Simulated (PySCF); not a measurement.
Ga(H)2(Cl)(MeCN) (C2H5ClGaN), SMILES CC#N.[Cl][GaH2] (of its parts, which are bonded in the computed structure), neutral, multiplicity 1.

Coordinates come from a PBE-D3(BJ)/def2-SVP optimisation. The structure was generated by enumeration; whether it is a known compound was not checked.

Level of theory: IEF-PCM-PBE0/def2-SVP in PySCF.

The values are the electrostatic part of the solvation free energy, E(continuum) − E(gas) at the gas-phase geometry, in a cavity of scaled van der Waals radii (PySCF's table); cavitation and dispersion terms are not included. A continuum can't describe solvent molecules that bind to the metal. In vacuum the orbital gap is 6.23 eV. The dipole moment in vacuum is 8.21 D.

Estimate the values in water (ε = 78.36), acetone (ε = 20.49), toluene (ε = 2.37). (An estimate is asked for; the answer gives what the named calculation found.)


```json
[
 {"solvent": "water", "ε": "78.36", "ΔG(elec) (kcal/mol)": "-11.6", "dipole (D)": "9.72", "gap (eV)": "7.47"},
 {"solvent": "acetone", "ε": "20.49", "ΔG(elec) (kcal/mol)": "-11.0", "dipole (D)": "9.65", "gap (eV)": "7.42"},
 {"solvent": "toluene", "ε": "2.37", "ΔG(elec) (kcal/mol)": "-6.0", "dipole (D)": "8.99", "gap (eV)": "6.90"}
]
```
